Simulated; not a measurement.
The numbers below are computed, except where a source is named.
Species: U II. Configuration: [Rn] 5f3 7s2 (the NIST ground configuration).

Level of theory: Dirac Kohn-Sham, BLYP, spin-unpolarised, spherical densities, point nucleus; open shells are shared between the two j in proportion to 2j + 1; speed of light set to 685.18 atomic units (5 times the physical value, a model run) (a radial shooting solver on a logarithmic mesh with Libxc functionals).

Energy parts (eV):
total: -700546.08
kinetic: 704570.34
electron-nucleus: -1664826.44
Hartree: 271604.17
exchange-correlation: -11894.15

Orbitals (lengths in bohr, moments of r in powers of bohr; <r^-3> diverges for s and p1/2; r(90%) holds 90 % of the orbital's charge):
orbital     occ.  eigenvalue (eV)  r(90%)  <r^-3>      <r>       <r^4>
1s1/2          2        -100938.9  0.0291       -  0.01634   3.223e-07
2s1/2          2        -17552.02   0.105       -  0.06835  0.00005020
2p1/2          2        -16980.02  0.0929       -  0.05756  0.00003104
2p3/2          4        -16868.60  0.0934   28380  0.05793  0.00003167
3s1/2          2        -4426.219   0.248       -   0.1704    0.001621
3p1/2          2        -4147.086   0.240       -   0.1616    0.001405
3p3/2          4        -4121.910   0.241    6445   0.1622    0.001426
3d3/2          4        -3602.844   0.216    1172   0.1405   0.0009103
3d5/2          6        -3595.906   0.217    1160   0.1407   0.0009150
4s1/2          2        -1120.126   0.518       -   0.3641     0.03151
4p1/2          2        -991.5056   0.523       -   0.3635     0.03243
4p3/2          4        -985.0281   0.525    1661   0.3648     0.03287
4d3/2          4        -746.4204   0.533   277.2   0.3611     0.03429
4d5/2          6        -744.7952   0.533   274.2   0.3615     0.03444
4f5/2          6        -415.0835   0.538   70.18   0.3488     0.03562
4f7/2          8        -414.6158   0.539   69.99   0.3490     0.03570
5s1/2          2        -249.9478    1.06       -   0.7532      0.5606
5p1/2          2        -200.3208    1.12       -   0.7858      0.6822
5p3/2          4        -198.7863    1.12   393.9   0.7885      0.6917
5d3/2          4        -112.7428    1.28   54.39   0.8791       1.154
5d5/2          6        -112.4260    1.28   53.77   0.8801       1.160
6s1/2          2         -43.7673    2.37       -    1.672       13.91
6p1/2          2         -29.8293    2.69       -    1.874       22.93
6p3/2          4         -29.5787    2.70   64.29    1.882       23.32
5f5/2    1.28571         -17.1479    2.06   6.752    1.298       8.322
5f7/2    1.71429         -17.1047    2.06   6.728    1.300       8.358
7s1/2          2          -8.7035    5.87       -    4.118       514.4

The highest occupied level is 7s1/2 at -8.703 eV. The density falls to 0.001 e/bohr^3 at r = 5.25 bohr.

The calculation behind this took 0.19 s (wall time) on one thread (processor not recorded).
